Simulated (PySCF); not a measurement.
C₃H₉In, SMILES CC[CH2][InH2], singlet (CAM-B3LYP/def2-SVP optimised geometry):

```
13

In     0.029    -1.909     0.000
H     -0.821    -3.422    -0.002
H      1.764    -1.909     0.000
C     -1.075    -0.036     0.000
C     -0.241     1.245     0.028
C     -1.087     2.515     0.020
H     -1.764    -0.069     0.862
H     -1.730    -0.052    -0.889
H      0.410     1.250     0.918
H      0.448     1.264    -0.834
H     -1.719     2.565    -0.881
H     -0.462     3.422     0.041
H     -1.758     2.550     0.893
```

Level of theory: CAM-B3LYP/def2-TZVP, def2 effective core potentials past Kr (PySCF 2.14.0).

Problem. What are the frontier orbital energies and the dipole moment?

Solution. HOMO-2 -10.60 eV, HOMO-1 -9.25 eV, HOMO -8.41 eV, LUMO -0.79 eV, LUMO+1 0.98 eV; dipole moment 0.70 D.

On the same geometry PBE/def2-TZVP, def2 effective core potentials past Kr in PySCF gives HOMO-2 -7.76 eV, HOMO-1 -6.69 eV, HOMO -6.00 eV, LUMO -2.29 eV, LUMO+1 -0.58 eV; dipole moment 0.82 D.
